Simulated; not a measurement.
# Redistribution: C2H5I + C3H6FI → CH2I2 + C4H9F

Species: C2H5I (iodoethane) `CCI`, singlet; C3H6FI `CC(I)CF`, singlet; CH2I2 (diiodomethane) `ICI`, singlet; C4H9F `CC(C)CF`, singlet. The partners trade CH3 for I; both sit on C, so the bond types are kept.

Shapes, held fixed at every level: PBE0-D4/def2-TZVP. Flexible molecules stand in one conformer, not always the lowest. Programs: an electronic-structure code. Electronic energies: no zero-point or thermal term.

| level | kind | ΔE (kJ/mol) | less CCSD(T)/def2-TZVPP | core time (sum over the molecules) |
| --- | --- | --- | --- | --- |
| HF/def2-TZVPP | Hartree–Fock | +21.0 | +1.7 | – |
| r2SCAN-D4/def2-TZVPP | meta-GGA | +21.2 | +1.9 | 43 s |
| B3LYP-D4/def2-TZVPP | global hybrid | +19.1 | -0.2 | 49 s |
| wB97M-V/def2-TZVPP | range-separated hybrid | +17.7 | -1.6 | 1.9 min |
| B2PLYP/def2-TZVPP | double hybrid | +18.4 | -0.9 | 63 s |
| MP2/def2-TZVPP | perturbation theory | +19.6 | +0.3 | – |
| CCSD(T)/def2-TZVPP | coupled cluster or CI | +19.3 | 0.0 | 18 min |

The highest level, CCSD(T)/def2-TZVPP, gives ΔE = +19.3 kJ/mol; the levels span +17.7 to +21.2. The column of differences is taken from that level and isn't an error. No measured value is set beside it here. For atoms past krypton def2 sets carry core potentials with scalar relativity. Correlated rows may include outer-core shells of I, which these sets cover unevenly. Core time is wall time times threads, on shared x86 and Arm servers, and rough.

Timing: 22 timed runs behind this (inputs of 5 to 14 atoms) needed 1.9 s to 5.7 min of wall time each (median 6.5 s), on 2 to 4 threads of Arm Neoverse V1 or Arm Neoverse V2 (where recorded). Among them: B3LYP-D4/def2-TZVPP single point (3 runs, 5 to 11 atoms), 1.9 to 5 s each; CCSD(T)/def2-TZVPP single point (4 runs, 5 to 14 atoms), 28 s to 5.7 min each. Each time covers all that its run computed. Some hosts were shared, and the program was a development build.
